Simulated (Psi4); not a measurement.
C4H7, charge -1, singlet, at a GFN2-xTB geometry (a gas-phase anion, which may not be bound at this level).

The Psi4 input:
```
memory 2 GB

molecule {
-1 1
  C     0.00517132    1.09925244   -0.34269289
  C    -0.00709196   -1.01871233   -0.00830742
  C    -1.07652487    0.07011928    0.08516265
  C     1.07848492    0.05524076    0.06995662
  H     0.01625217    1.98354431    0.36244730
  H    -0.01744288   -1.52642944   -0.97846478
  H    -0.00686701   -1.79084704    0.77907723
  H    -1.49140270    0.13217959    1.11834808
  H    -1.94429847   -0.05926635   -0.58796451
  H     1.50871792    0.11146630    1.09717884
  H     1.93480455   -0.08604828   -0.61533597
}

set basis 6-31g

energy('scs-mp2')
print_variables()
```

Task: Predict the plain MP2 correlation energy (without spin-component scaling) that Psi4 also prints in this SCS-MP2/6-31G run.

Result: -0.3696 Eh

Task: Predict the total energy from SCS-MP2/6-31G.

Result: -155.6830 Eh

Task: Predict the nuclear repulsion energy from SCS-MP2/6-31G.

Result: 118.7409 Eh

Task: What number of basis functions does SCS-MP2/6-31G give?

Result: 50

A gas-phase anion may not be bound at this level; its values then depend on the basis.
